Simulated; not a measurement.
Values are calculated unless marked as measured or tabulated.
W, configuration [Xe] 4f14 5d4 6s2.

Level of theory: scalar-relativistic Kohn-Sham, SCAN, spin-unpolarised, spherical densities, finite nucleus; meta-GGA in the generalised Kohn-Sham scheme; Fermi nuclear charge, rms radius 5.3658 fm (a radial shooting solver on a logarithmic mesh with Libxc functionals).

Energy parts (eV):
total: -439257.40
kinetic: 483859.72
electron-nucleus: -1085941.48
Hartree: 171640.51
exchange-correlation: -8816.15

Orbitals (lengths in bohr, moments of r in powers of bohr; r(90%) holds 90 % of the orbital's charge):
[
 {"orbital": "1s", "occ.": "2", "eigenvalue (eV)": "-69560.33", "<r^4>": "5.825e-07", "<r>": "0.01835", "r(90%)": "0.0334", "<r^2>": "0.0004631"},
 {"orbital": "2s", "occ.": "2", "eigenvalue (eV)": "-12032.42", "<r^4>": "0.00008749", "<r>": "0.07753", "r(90%)": "0.120", "<r^2>": "0.007115"},
 {"orbital": "2p", "occ.": "6", "eigenvalue (eV)": "-10519.98", "<r^4>": "0.00006879", "<r>": "0.06943", "r(90%)": "0.113", "<r^2>": "0.005891"},
 {"orbital": "3s", "occ.": "2", "eigenvalue (eV)": "-2782.800", "<r^4>": "0.003207", "<r>": "0.2008", "r(90%)": "0.294", "<r^2>": "0.04612"},
 {"orbital": "3p", "occ.": "6", "eigenvalue (eV)": "-2332.058", "<r^4>": "0.003459", "<r>": "0.2012", "r(90%)": "0.301", "<r^2>": "0.04694"},
 {"orbital": "3d", "occ.": "10", "eigenvalue (eV)": "-1812.716", "<r^4>": "0.002686", "<r>": "0.1825", "r(90%)": "0.283", "<r^2>": "0.03903"},
 {"orbital": "4s", "occ.": "2", "eigenvalue (eV)": "-579.5785", "<r^4>": "0.07522", "<r>": "0.4493", "r(90%)": "0.644", "<r^2>": "0.2278"},
 {"orbital": "4p", "occ.": "6", "eigenvalue (eV)": "-431.0417", "<r^4>": "0.1002", "<r>": "0.4776", "r(90%)": "0.694", "<r^2>": "0.2594"},
 {"orbital": "4d", "occ.": "10", "eigenvalue (eV)": "-242.1217", "<r^4>": "0.1479", "<r>": "0.5112", "r(90%)": "0.766", "<r^2>": "0.3028"},
 {"orbital": "5s", "occ.": "2", "eigenvalue (eV)": "-79.9264", "<r^4>": "2.434", "<r>": "1.066", "r(90%)": "1.53", "<r^2>": "1.280"},
 {"orbital": "5p", "occ.": "6", "eigenvalue (eV)": "-43.5878", "<r^4>": "5.021", "<r>": "1.254", "r(90%)": "1.84", "<r^2>": "1.788"},
 {"orbital": "4f", "occ.": "14", "eigenvalue (eV)": "-33.7135", "<r^4>": "0.5136", "<r>": "0.6072", "r(90%)": "1.01", "<r^2>": "0.4632"},
 {"orbital": "6s", "occ.": "2", "eigenvalue (eV)": "-6.1459", "<r^4>": "192.7", "<r>": "3.097", "r(90%)": "4.60", "<r^2>": "10.95"},
 {"orbital": "5d", "occ.": "4", "eigenvalue (eV)": "-4.4682", "<r^4>": "59.61", "<r>": "2.074", "r(90%)": "3.35", "<r^2>": "5.265"}
]

The highest occupied level is 5d at -4.468 eV. The density falls to 0.001 e/bohr^3 at r = 4.76 bohr. Summed over all electrons, <r^2> = 68.59 bohr^2, which gives a Langevin (diamagnetic) susceptibility term of -54.3 x 10^-6 cm^3/mol. The electron density at the nucleus is 1.515e+06 e/bohr^3 (large components only).

Run time: the calculation behind this took 0.11 s of wall time on one thread (processor not recorded).
